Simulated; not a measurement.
C4H10N, charge +1, singlet, at a GFN2-xTB geometry of the parent state (a state made from the parent by changing its charge); the program with MP2/3-21G.

The program was given this input:
Input:
```yaml
crystal:
  periodic: [false, false, false]
  atoms:
    - {symbol: C, position_ang: [2.41420175, -0.34345025, 0.14281502]}
    - {symbol: C, position_ang: [1.16763974, 0.52810595, 0.01830074]}
    - {symbol: N, position_ang: [0.01087284, -0.26216530, -0.10568121]}
    - {symbol: C, position_ang: [-1.20234091, 0.30860639, 0.31898561]}
    - {symbol: C, position_ang: [-2.38670022, -0.31966492, -0.41012277]}
    - {symbol: H, position_ang: [2.38461120, -0.90155214, 1.07484248]}
    - {symbol: H, position_ang: [2.44819262, -1.05167500, -0.67956766]}
    - {symbol: H, position_ang: [3.31033945, 0.27177488, 0.12601803]}
    - {symbol: H, position_ang: [1.10811988, 1.25155756, 0.85321283]}
    - {symbol: H, position_ang: [1.26205032, 1.13676036, -0.90043657]}
    - {symbol: H, position_ang: [-1.21851915, 1.41038286, 0.21983953]}
    - {symbol: H, position_ang: [-1.31345080, 0.10260467, 1.40003588]}
    - {symbol: H, position_ang: [-2.34651313, -1.40001468, -0.30873072]}
    - {symbol: H, position_ang: [-2.34420222, -0.07278670, -1.46760732]}
    - {symbol: H, position_ang: [-3.32354026, 0.04652218, 0.00229041]}
basis:
  gaussian:
    orbitals: 3-21G.json
total_charge: 1
magnetization: {spin_polarized: false}
correlation: {method: mp2}
```
The basis file holds 3-21G in the JSON format of the Basis Set Exchange.

Question: Write the output that the program gives for this input, abridged.

Answer: 
```
Functional definition: HF
845 factors; integrals over basis functions are off by at most 1.0e-3 eV
mean field evaluation 1: about -5716.2545 eV, gradient 3.2e1 eV
mean field evaluation 2: about -5716.7187 eV, gradient 3.2e1 eV
mean field evaluation 4: about -5719.7401 eV, gradient 3.3e0 eV
mean field evaluation 8: about -5719.8388 eV, gradient 1.1e-1 eV
mean field -5719.83890392 eV, -210.2002026731 hartree, gradient 1.8e-6 eV, S^2 0.000000; 0 other end points of the search recorded, 0 dependent functions left out; unrestricted orbitals would lower it
mean field evaluation 16: about -5719.4374 eV, gradient 4.9e0 eV
5 core orbitals not correlated
reference -5719.83890392 eV, -210.2002026731 hartree; 15, 15 occupied and 45, 45 virtual orbitals, 845 factors
second order -12.26231371 eV of doubles, -0.00000000 eV of singles
Total energy: -5732.10121764 eV, -210.6508343904 hartree
```
